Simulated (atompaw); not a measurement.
**P (Z = 15) PAW (atompaw): all-electron and pseudo phase curves**

- Element: P (Z = 15)
- Generator: atompaw 4.2.0.5
- Type: PAW
- Functional: PBE
- Relativity: scalar-relativistic
- Frozen core: [Ne]
- Valence charge: 5
- Reference configuration: 3s1.5 3p3.5
- Partial waves: 3s (bound): rc 1.35 bohr; 3s channel at 1.75 Ry: rc 2.00 bohr; 3p (bound): rc 2.00 bohr; 3p channel at 0.05 Ry: rc 2.00 bohr
- Local potential: troulliermartins scheme with l = 2 at 0.5 Ry, radius 1.50 bohr
- Core correction: smooth core density matched at 1.80 bohr
- Augmentation charge: sinc compensation charge, radius 1.85 bohr; PAW radius 2.00 bohr; waves and projectors: custom polynom2 7 10 vanderbiltortho

The phase is arctan(r·u′/u) with u = r·R(r), unwrapped; energies in Ry, scanned from -3 to 5 Ry. A pole is an energy at which the radial function vanishes at the test radius. The pseudo phase is shifted by a multiple of π to meet the all-electron one at the reference energy, and phase errors are pseudo minus all-electron; the curves can meet again beyond the range given. Levels narrower than the energy grid can be missing from the lists of poles.

Problem. For each channel, where are the poles, and over which energies does the pseudopotential scatter like the atom?

Solution.

```
channel  radius (bohr)  reference energy (Ry)  poles, all-electron  poles, pseudo  unbroken range about the reference energy with phases within 0.05 rad  phase error 1 Ry above the reference energy (rad)
      s           2.01                  -1.05                 1.07     1.07, 2.70                                                              below 2.7                                             +0.000
      p           2.01                  -0.43                 2.14           2.14                                                        the whole range                                             +0.000
```

Phases in the p channel:

```tsv
E (Ry)	all-electron	pseudo
-3.00	1.208	1.208
-2.52	1.155	1.155
-2.04	1.073	1.072
-1.56	0.932	0.932
-1.08	0.651	0.651
-0.60	0.037	0.037
-0.12	-0.740	-0.740
0.36	-1.156	-1.156
0.84	-1.351	-1.351
1.32	-1.460	-1.460
1.80	-1.532	-1.532
2.28	-1.585	-1.586
2.76	-1.630	-1.630
3.24	-1.670	-1.671
3.72	-1.710	-1.713
4.20	-1.754	-1.759
4.68	-1.806	-1.815
```

Time and hardware: the atompaw run behind this took 0.95 s (wall time) on one thread (processor not recorded).
